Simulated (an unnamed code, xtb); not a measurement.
# C2H7BeSi+: which of two structures lies lower

Structure X: a singlet given by its coordinates. Structure Y: a singlet given by its coordinates. Both are isolated ions in the gas phase, relaxed with B3LYP-D3(BJ)/def2-SVP.

X (Å):

```xyz
11

C     1.4501    0.0317    0.2675
C    -1.6213   -0.4411    1.2716
Be    1.5786    1.0631    1.5524
Si   -0.3273    0.5894    0.4554
H    -0.7605    1.7422   -0.3625
H     0.3242    1.6100    1.9055
H     1.9060    0.3221   -0.6941
H     1.5978   -1.0467    0.4488
H    -1.1918   -1.1491    1.9959
H    -2.1380   -1.0226    0.4866
H    -2.3748    0.1895    1.7697
```

Close contacts (Å): C1–Be3 1.65, C1–Si4 1.87, C2–Si4 1.84, Be3–Si4 2.25, C1–H7 1.10, C1–H8 1.10, C2–H9 1.10, C2–H10 1.11, C2–H11 1.10, Be3–H6 1.41, Si4–H5 1.48, Si4–H6 1.89.

Y (Å):

```
atom    x (Å)    y (Å)    z (Å)
   C   0.5266   1.3393  -0.0784
   C  -0.8054  -1.5638   0.1967
  Be   0.6205   2.2369   1.3929
  Si  -0.8397   0.2048  -0.2850
   H   1.5059   0.8226  -0.1006
   H   0.1602  -1.8743   0.6210
   H   0.6697   2.8974   2.5275
   H  -1.6156  -1.7647   0.9218
   H   0.4912   2.1546  -0.8283
   H  -1.0296  -2.1827  -0.6926
   H  -2.1122   0.7420  -0.8160
```

Close contacts (Å): C1–Be3 1.73, C1–Si4 1.79, C2–Si4 1.83, C1–H5 1.11, C1–H9 1.11, C2–H6 1.10, C2–H8 1.11, C2–H10 1.11, Be3–H7 1.31, Si4–H11 1.48.

Energies in hartree; the thermal terms are from B3LYP-D3(BJ)/def2-SVP harmonic frequencies (ideal gas, rigid rotor, one conformer each, 298.15 K, 1 atm) and include the zero-point energy:

```
                               X           Y
E, CCSD(T)/def2-TZVP  −383.731563  −383.742988
   zero-point energy     0.080090     0.078691
        H(298 K) − E     0.087280     0.086632
        G(298 K) − E     0.051504     0.048656
```

Q: Work out ΔE, ΔE₀, ΔH and ΔG for X → Y in kJ/mol (1 Eh = 2625.50 kJ/mol) and the equilibrium ratio [Y]/[X].

A: 1. ΔE = −383.742988 − (−383.731563) = −0.011425 Eh = −30.00 kJ/mol.
2. ΔE₀ = ΔE + ΔZPE = −0.011425 + (−0.001399) Eh = −33.67 kJ/mol.
3. ΔH = ΔE + (−0.000648) Eh = −31.70 kJ/mol.
4. ΔG = ΔE + (−0.002848) Eh = −37.47 kJ/mol, so ΔS = (ΔH − ΔG)/T = +19.4 J/(mol K).
5. kT = 0.9442 mEh, so K = [Y]/[X] = exp(−ΔG/kT) = exp(+15.12) ≈ 3.7 × 10^6.

Structure Y is favoured at this temperature. An error of 4 kJ/mol in ΔG would change K by a factor of 5. Mirror images and further conformers aren't counted.

Other levels gave ΔE = −38.8 (B3LYP-D3(BJ)/def2-SVP); −50.0 (HF/def2-TZVP); −28.3 (MP2/def2-TZVP) kJ/mol. The correlated steps freeze 7 core orbitals; the last core shell of Be is correlated, in a basis made for valence electrons. Programs: unnamed code.

The unnamed code was a development build.
